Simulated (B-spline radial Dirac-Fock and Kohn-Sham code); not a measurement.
# Binding energies of Pu⁺ in different valence configurations

Model: ΔSCF Dirac-Fock with Breit, self-energy and vacuum polarisation, finite nucleus, configuration average. Program: an atomic code on a B-spline grid. Electron correlation is not included.

Reference: the tabulated ground configuration [Rn] 5f6 7s1, with 2p1/2 22276.0 eV, 4p1/2 1401.5 eV, 4f5/2 447.6 eV, 5p3/2 233.4 eV, 5d3/2 127.1 eV, 5d5/2 117.7 eV, Kα1 103725.2 eV, Kβ1 117207.7 eV, Lα1 14277.0 eV, Lβ2 17250.9 eV.

Shifts from the reference in eV.

```
   configuration  average energy   2p1/2   4p1/2   4f5/2   5p3/2  5d3/2  5d5/2    Kα1    Kβ1    Lα1    Lβ2
    [Rn] 5f6 7p1           +3.31   +1.42   +1.42   +1.42   +1.42  +1.41  +1.41  +0.02  +0.02   0.00   0.00
    [Rn] 5f6 6d1           +2.08   -1.47   -1.44   -1.44   -1.46  -1.46  -1.47  +0.08  +0.06  -0.03  -0.05
[Rn] 5f5 6d1 7s1           +0.12   +5.22   +5.67   +5.60   +5.24  +4.77  +4.71  -0.34  -0.73  -0.35  -0.34
[Rn] 5f4 6d2 7s1           +3.08  +10.78  +11.71  +11.55  +10.70  +9.72  +9.59  -0.71  -1.55  -0.75  -0.69
```

Values without a named source are computed, but for edge energies of neutral atoms, which are taken from tables.
